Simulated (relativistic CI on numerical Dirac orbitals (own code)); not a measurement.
## One change at a time: Ra⁵⁶⁺

Base calculation: Dirac-Coulomb-Breit CI, orbitals from a KLI potential per configuration, a model potential for QED, unscaled Slater integrals.

Configuration list (outside the closed core [Ar] 3d10): 4s2 4p2, 4s 4p3, 4s2 4p 4d, 4p4, 4s2 4d2, 4s2 4p 4f, 4s 4p2 4d, 4s2 4f2, 4s 4p2 4f, 4p2 4d2, 4s2 4d 4f, 4p3 4d, 4s 4p 4d2, 4p2 4f2, 4p3 4f, 4s 4p 4d 4f, 4s 4p 4f2, 4p2 4d 4f, 4s2 4d 5s, 4s2 4p 5s, 4s2 4f 5s, 4p3 5s, 4s2 4p 5p, 4s 4p 4d 5s, 4s2 4p 5d, 4s 4p2 5s, 4s 4p 4f 5s, 4p2 4d 5s, 4s2 4p 5f, 4s 4p2 5p, 4s2 4p 5g, 4p2 4f 5s, 4s 4p2 5d, 4s2 5s2, 4s 4p2 5f, 4s2 4p 6s. Levels of other configurations are missing.

The lowest level and the first level of each name with at least 55 % of one term (blank where a level has no safe partner in the second run):

```tsv
Level	Base (eV)	Shift (eV)
4s2 4p2 3P_0	0.000	0.000
4s2 4p2 3P_1	238.572	0.000
4s2 4p2 1D_2	244.135	0.000
4s2 4p 4d 3F°_2	442.213	+0.181
4s2 4p2 3P_2	486.971	+0.001
4s2 4p2 1S_0	498.990	+0.002
4s 4p3 3D°_3	618.314	+0.071
4s 4p3 3P°_0	625.683	+0.073
4s 4p3 1D°_2	638.124	+0.077
4s2 4p 4d 3P°_0	704.985	+0.177
4s2 4p 4f 3G_3	725.644	-0.094
4s2 4p 4d 3F°_4	739.020	+0.182
4s2 4p 4d 3D°_3	762.697	+0.180
4s2 4p 4d 1P°_1	766.699	+0.180
4p4 3P_2	772.066	+0.143
4p4 1S_0	782.493	+0.144
4s 4p2 4d 5D_0	804.736	+0.244
4s 4p2 4d 3P_0	859.710	+0.253
4s 4p2 4d 3G_5	867.231	+0.246
```

At this charge energies of transitions that change n are usually good to better than 1 %, and those within a shell (Δn = 0) to a few per cent.

Task: One thing was changed in a second run, which moved the levels as shown. Which?
A. QED terms removed
B. Breit term removed
C. configuration mixing switched off
D. P86 correlation estimate
E. only the first 3 configurations

Result: D. P86 correlation estimate. A correlation estimate moves all levels of a configuration together before mixing; mixed levels move by a weighted share.

LS names give the leading component of a level, which can be under half, so a name can repeat, a term be missing and a line seem to break the LS rules.

Cost: of two timed runs behind this, the shorter needed 4.4 s of wall time and the longer 4.5 s, on one thread (processor not recorded).
